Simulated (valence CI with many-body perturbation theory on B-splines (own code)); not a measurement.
## No XC: magnetic and hyperfine properties of the levels

Calculated by valence CI with perturbative core correlation (CI+MBPT): three valence electrons over a frozen Dirac-Fock core [Ne], a basis of 11 s, 11 p, 9 d, 7 f, 5 g, 2 h, 1 i functions for each j, with the one-electron correlation potential Σ1, the two-electron term Σ2, the three-electron term Σ3, Breit, model QED; selected CI, second order for the rest (own B-spline code, finite nucleus).

The last digits are not significant, and no measured levels were compared; by estimate large intervals hold to a few tenths of a per cent, small ones and those within an open d or f shell to about a per cent.

A/g_I is the dipole constant over the nuclear g factor μ/I (μ in nuclear magnetons, uniformly magnetised nucleus), B/Q the quadrupole constant per barn. Both hold the static response of the core; the bare values leave it out. Large factors of s and p1/2 electrons are usually good to 5 to 10 %; those of open d and f shells near neutrality can be off by tens of per cent, and small factors of p3/2, d and f electrons come from cancelling terms and can be off by a factor of two or in sign, in half-filled shells by more. B is blank for J = 1/2, where it vanishes, and for nearly pure S terms. Energies count from the lowest level.

Levels are named by their leading jj configuration (3d3/2^4 stands for four electrons in 3d with j = 3/2), which in mixed levels can hold well under half, so a name can repeat and another be missing. Letters in brackets count levels of one name in rising energy.

| Level | E (eV) | g | A/g_I (MHz) | A/g_I bare | B/Q (MHz/b) | B/Q bare |
| --- | --- | --- | --- | --- | --- | --- |
| (3s^2 3p1/2) J=1/2 | 0.0 | 0.624 | 1.34e+07 | 1.32e+07 |  |  |
| (3s 3p1/2^2) J=1/2 | 290.7 | 2.000 | 3.47e+07 | 3.41e+07 |  |  |
| (3s^2 3p3/2) J=3/2 | 1803.4 | 1.306 | 696000 | 690000 | 1520000 | 1510000 |
| (3s 3p1/2 3p3/2) J=3/2 [a] | 2043.7 | 1.575 | 6340000 | 6240000 | 1250000 | 1240000 |
| (3s 3p1/2 3p3/2) J=5/2 | 2072.5 | 1.306 | 1.00e+07 | 9850000 | 1400000 | 1390000 |
| (3s 3p1/2 3p3/2) J=3/2 [b] | 2094.0 | 0.960 | 1670000 | 1660000 | 499000 | 497000 |
| (3s 3p1/2 3p3/2) J=1/2 | 2118.4 | 1.295 | -1.49e+07 | -1.46e+07 |  |  |
| (3s^2 3d3/2) J=3/2 | 2167.4 | 0.843 | -42200 | -22800 | 455000 | 456000 |
| (3s 3p1/2 3d3/2) J=3/2 [a] | 2357.5 | 0.592 | -2420000 | -2360000 | 357000 | 360000 |
| (3s 3p1/2 3d3/2) J=5/2 | 2388.6 | 0.988 | 9840000 | 9680000 | 217000 | 223000 |
| (3p1/2^2 3p3/2) J=3/2 | 2391.0 | 1.157 | 2970000 | 2940000 | 1000000 | 994000 |
| (3s 3p1/2 3d3/2) J=1/2 | 2433.1 | 0.413 | -1.54e+07 | -1.52e+07 |  |  |
| (3s 3p1/2 3d3/2) J=3/2 [b] | 2455.3 | 1.251 | 7000000 | 6890000 | 518000 | 516000 |
| (3s^2 3d5/2) J=5/2 | 2501.3 | 1.175 | 188000 | 194000 | 293000 | 295000 |
| (3p1/2^2 3d3/2) J=3/2 | 2706.7 | 0.768 | 380000 | 386000 | 277000 | 282000 |
| (3s 3p1/2 3d5/2) J=5/2 [a] | 2747.3 | 1.338 | 3060000 | 3020000 | 274000 | 276000 |
| (3s 3p1/2 3d5/2) J=7/2 | 2771.6 | 1.212 | 6980000 | 6870000 | 181000 | 184000 |
| (3s 3p1/2 3d5/2) J=5/2 [b] | 2787.3 | 1.020 | -36400 | -19300 | 256000 | 257000 |
| (3s 3p1/2 3d5/2) J=3/2 | 2791.3 | 1.113 | -9290000 | -9120000 | 156000 | 157000 |
| (3p1/2^2 3d5/2) J=5/2 | 3091.5 | 1.175 | 122000 | 139000 | 247000 | 249000 |
| (3s 3p3/2^2) J=5/2 | 3863.5 | 1.431 | 7510000 | 7390000 | 126000 | 125000 |
| (3s 3p3/2^2) J=1/2 | 3921.2 | 1.942 | 3.48e+07 | 3.42e+07 |  |  |
| (3s 3p3/2^2) J=3/2 | 3932.0 | 1.175 | -6140000 | -6020000 | -105000 | -104000 |
| (3s 3p3/2 3d3/2) J=5/2 [a] | 4161.8 | 1.191 | 5550000 | 5460000 | 105000 | 104000 |
| (3p1/2 3p3/2^2) J=3/2 | 4178.7 | 1.405 | 2430000 | 2400000 | -111000 | -112000 |
| (3s 3p3/2 3d3/2) J=1/2 [a] | 4193.7 | 2.114 | 2.19e+07 | 2.16e+07 |  |  |
| (3s 3p3/2 3d3/2) J=3/2 [a] | 4197.2 | 1.230 | -700000 | -675000 | 97100 | 93200 |
| (3s 3p3/2 3d3/2) J=7/2 | 4204.4 | 1.183 | 5400000 | 5320000 | 1770000 | 1760000 |
| (3p1/2 3p3/2^2) J=1/2 | 4207.5 | 0.631 | 5010000 | 4940000 |  |  |
| (3s 3p3/2 3d3/2) J=5/2 [b] | 4212.6 | 1.112 | 793000 | 794000 | 902000 | 894000 |
| (3s 3p3/2 3d3/2) J=3/2 [b] | 4253.3 | 1.011 | 1940000 | 1920000 | -728000 | -719000 |
| (3s 3p3/2 3d3/2) J=5/2 [c] | 4269.4 | 0.999 | -179000 | -162000 | 598000 | 599000 |
| (3s 3p3/2 3d3/2) J=1/2 [b] | 4283.3 | 0.614 | 1.02e+07 | 1.00e+07 |  |  |
| (3p1/2 3p3/2 3d3/2) J=5/2 [a] | 4463.8 | 0.943 | 3490000 | 3440000 | -102000 | -99100 |
| (3p1/2 3p3/2 3d3/2) J=3/2 [a] | 4478.6 | 0.859 | 1920000 | 1900000 | -833000 | -824000 |
| (3p1/2 3p3/2 3d3/2) J=1/2 [a] | 4483.9 | 0.164 | 6800000 | 6690000 |  |  |
| (3p1/2 3p3/2 3d3/2) J=7/2 | 4491.6 | 0.987 | 2340000 | 2310000 | 1750000 | 1740000 |
| (3s 3d3/2^2) J=3/2 | 4517.9 | 0.815 | -3990000 | -3910000 | 78800 | 76800 |
| (3s 3p3/2 3d5/2) J=9/2 | 4520.0 | 1.305 | 4170000 | 4110000 | 1820000 | 1810000 |
| (3p1/2 3p3/2 3d3/2) J=5/2 [b] | 4523.4 | 1.077 | 997000 | 993000 | 1070000 | 1070000 |

Run time: the run behind this needed 82 s of wall time on one thread of Arm Neoverse V2. The host was shared with other jobs, which can slow a run.
